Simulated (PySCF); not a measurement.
## What PySCF settings do for NaAt

Base input, run as `OMP_NUM_THREADS=1 python input.py` with PySCF 2.14:

```python
from pyscf import gto, dft

mol = gto.M(
    atom='Na 0 0 0; At 0 0 2.511',
    basis='def2-svpd',
    ecp={'At': 'def2-svpd'},
    charge=0,
    spin=0,
    verbose=4,
)
mf = dft.UKS(mol, xc='mn15')
mf.kernel()
mf.dip_moment()
print('orbital energies (hartree):', [e[max(0, n-3):n+3].round(4) for e, n in zip(mf.mo_energy, mol.nelec)])
```

Base result: E(SCF) = -424.135160 Eh, 10 cycles, μz(SCF) = -8.14 D. The bond length is a typed value, not an optimised one. No search for the lowest solution was made.

It ran on Intel Xeon Platinum 8259CL @ 2.50GHz (1 thread, shared host) in 6.6 s, peak memory 0.23 GiB.

Each row names what differs from the base; energies in brackets are changes from the base.

| change | result | wall time (s) |
| --- | --- | --- |
| density fitting: none → def2-universal-jkfit | E(SCF) = -424.135138 Eh (+0.0006 eV), 10 cycles, μz(SCF) = -8.14 D | 6.3 |
| basis set: def2-svpd → x2c-svpall; core potential: on → off; spin-free X2C: off → on | E(SCF) = -23055.181911 Eh, 10 cycles, μz(SCF) = -7.30 D | 23 |
| geometry: bond 2.511 → bond 2.436 | E(SCF) = -424.128038 Eh (+0.1938 eV), 10 cycles, μz(SCF) = -7.89 D | 6.4 |
| functional: mn15 → slater, [unsound on purpose] | E(SCF) = -421.129484 Eh, 10 cycles, μz(SCF) = -7.31 D | 2.8 |
| step after the SCF: none → polarizability | E(SCF) = -424.135160 Eh (+0.0000 eV), 10 cycles, μz(SCF) = -8.14 D, α(xx, yy, zz) = 64.5, 64.5, 75.1 bohr³ | 20 |
| core potential: on → off [unsound on purpose] | E(SCF) = -3688.969871 Eh, 8 cycles, μz(SCF) = 116.85 D | 6.5 |
| spin-free X2C: off → on [unsound on purpose] | stops with NotImplementedError | 0.82 |
| spin (2S): 0 → 2 [a high spin state] | E(SCF) = -423.993618 Eh (+3.8515 eV), 11 cycles, ⟨S²⟩ = 2.002, μz(SCF) = 0.69 D | 6.8 |
| functional: mn15 → wb97x | E(SCF) = -424.816020 Eh, 10 cycles, μz(SCF) = -8.28 D | 6.3 |
| functional: mn15 → revpbe | E(SCF) = -424.808496 Eh, 10 cycles, μz(SCF) = -7.52 D | 3.9 |
| basis set: def2-svpd → sbkjc [with its own core potential] | E(SCF) = -11.344218 Eh, 7 cycles, μz(SCF) = -8.41 D | 2.5 |
| initial guess: minao → atom | E(SCF) = -424.135160 Eh (+0.0000 eV), 9 cycles, μz(SCF) = -8.14 D | 6 |
| integration grid: default → 4 | E(SCF) = -424.135163 Eh (-0.0001 eV), 10 cycles, μz(SCF) = -8.14 D | 11 |

Problem. Order these changes by how far they move the SCF energy from the base, largest first: (1) density fitting: none → def2-universal-jkfit; (2) geometry: bond 2.511 → bond 2.436; (3) initial guess: minao → atom; (4) integration grid: default → 4.

Solution. (2) +0.1938 eV, (1) +0.0006 eV, (4) -0.0001 eV, (3) +0.0000 eV.
